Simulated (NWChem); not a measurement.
System: GaNH5F; SMILES of its parts N.[F][GaH2]

NWChem input:

```
start job
memory heap 200 mb stack 900 mb global 1100 mb
geometry units angstroms noautoz
  Ga    -0.435270     0.281155    -0.001052
  H     -0.857402     0.541431     1.500044
  H     -1.389065     0.292382    -1.261753
  F      1.245352     0.809645    -0.372249
  N      0.307338    -1.748574     0.039008
  H      1.288127    -1.552004    -0.167791
  H     -0.064708    -2.364306    -0.681948
  H      0.248146    -2.217761     0.941050
end
basis spherical
  * library 6-31g*
end
dft
  xc b3lyp
  iterations 150
  mulliken
end
task dft energy
```

Coordinates come from a B3LYP/6-31G* (spherical d) optimisation.

### Question
What results follow from this input? (B3LYP/6-31G* (spherical d).) Quantities: energy (Ha); highest occupied level (eV); orbital gap (eV); dipole (D).

### Answer
```yaml
energy (Ha): -2082.27
highest occupied level (eV): -7.35
orbital gap (eV): 7.34
dipole (D): 5.33
```
